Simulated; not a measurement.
CH9NOSi2 can be A, `CN([SiH3])[SiH2]O`, or B, `CO[SiH](N)[SiH3]`.

Isolated molecules relaxed with PBE0-D4/def2-TZVP; ΔE leaves out vibrations. CCSD(T)/CBS is the MP2 limit (def2-TZVPP, def2-QZVPP) plus CCSD(T) − MP2 in def2-TZVPP, frozen cores. Functionals use def2-TZVPP. B3LYP here is the variant with VWN-RPA as its local correlation; programs differ in this. Each species was taken in one conformer, which may not be the lowest.

Task: Which isomer does CCSD(T)/CBS put lower? Give the gap. (An estimate is asked.)

Result: the program gave: A, by 17.8 kcal/mol.

Task: Give E(B) − E(A) in kcal/mol with r2SCAN-D4, PBE0-D4, HF/def2-TZVPP, ωB97M-V, B3LYP, PBE-D4, B3LYP-D4. (An estimate is asked.)

Result: The calculation gave: r2SCAN-D4 15.0, PBE0-D4 14.0, HF/def2-TZVPP 18.6, ωB97M-V 17.6, B3LYP 15.2, PBE-D4 12.4, B3LYP-D4 15.8. None reverses the order clearly.

Largest T1 diagnostic: 0.012.

From PBE to PBE0 (25 % exact exchange), in def2-TZVPP and without D4, E(B) − E(A) moves by +1.7 kcal/mol.

Wall times of runs on species here (14 atoms): PBE-D4/def2-TZVPP single point (2 runs), 3.3 to 7 s each; PBE0-D4/def2-TZVP relaxation (2 runs), 40 s to 1.9 min each. They ran on one NVIDIA H100 GPU, with 2 threads of AMD EPYC 7R13. The hosts and some GPUs were shared with other jobs. The program was a development build.
